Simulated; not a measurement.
Relaxations of different proposals for one formula. GeCl3(CH3). Multiplicity 1 throughout.

The numbers are results of PBE/def2-TZVP, restricted, not measurements.

|  | start | first stationary point | final structure | point group | ΔE (kcal/mol) |
|---|---|---|---|---|---|
| A | square planar, trans C/Cl, Cl/Cl | minimum | same bonds, tetrahedral | C3v | 0.0 |
| B | trigonal monopyramidal, C at the apex | minimum | same bonds, tetrahedral | C3v | 0.0 |
| C | square pyramidal with the centre at the apex | first-order saddle (C3v; tetrahedral; against the end: another conformation, Cl–Ge–C–H torsions 0/120° against 60°) | same bonds, tetrahedral | C3v | 0.0 |
| D | seesaw, trans Cl/Cl | minimum | same bonds, tetrahedral | C3v | 0.0 |
| E | tetrahedral | minimum | same bonds, tetrahedral | C3v | 0.0 |

A symmetric start tends to keep its symmetry and may stop on a saddle point; such points were followed down their imaginary modes. ΔE is the electronic energy of the final structure above the lowest one found. Bonds are judged by distance (1.2 times the sum of covalent radii, 1.32 for bridging hydrogen, 1.5 where pieces are held stiffly; atoms across a flat four-ring of two O, N, S or halogen bridges, and doubly bridged s-block atoms, are not joined). An optimiser finds the nearest stationary point, so a lower structure may exist.
